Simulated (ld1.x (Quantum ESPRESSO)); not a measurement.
## cobalt (Co): ultrasoft pseudisation with LDA (PZ), non-relativistic reference atom.

ld1.x (Quantum ESPRESSO) 7.5 input, shortened:

```
&input
   title='Co', zed=27., rel=0, dft='PZ', iswitch=3,
   config='[Ar] 3d7 4s1.5 4p0'
 /
 &inputp
   pseudotype=3, tm=.true., lloc=-2, rcloc=0.85,
   nlcc=.true.
 /
6
3S  1  0   2.00   0.00  1.05  1.25  0.0
4S  2  0   1.50   0.00  1.05  1.25  0.0
3P  2  1   6.00   0.00  1.15  1.35  0.0
4P  3  1   0.00   0.00  1.15  1.35  0.0
3D  3  2   7.00   0.00  0.95  1.10  0.0
3D  3  2   0.00   2.95  0.95  1.10  0.0
 &test
   configts(1)='3s2 3p6 3d7 4s1.5 4p0'
 /
```

All-electron outer shells of the reference configuration (LDA (PZ), non-relativistic, ld1.x):

| shell | level (eV) | outermost node (bohr) | outermost maximum (bohr) |
| --- | --- | --- | --- |
| 2p | -770.23 | – | 0.17 |
| 3s | -103.58 | 0.32 | 0.67 |
| 3p | -69.21 | 0.29 | 0.68 |
| 3d | -12.96 | – | 0.66 |
| 4s | -9.10 | 0.97 | 2.26 |
| 4p | -4.39 | 1.05 | 2.94 |

Results:

```json
{"Configuration tests": "test run stopped at test 4 of 9 (negative rho)", "Lowest eigenvalue of the overlap operator": "-1.00 (p channel); it is negative, so in a basis up to 400 Ry S is not positive definite and the file is unfit for use"}
```

A Bessel basis up to 400 Ry misses an occupied level by 1.62 Ry, so cutoffs and ghosts were not judged. Its overlap operator is not positive definite in a basis up to 400 Ry (lowest eigenvalue p -1.00), so the file is unfit for use: the generalised eigenproblem breaks down once the basis is large enough, and its test numbers describe a broken file. The potential misses its own reference levels by up to 1.4 eV, so it is not fit for use.

Generation and tests took about 2.1 s on one core of a shared server CPU.
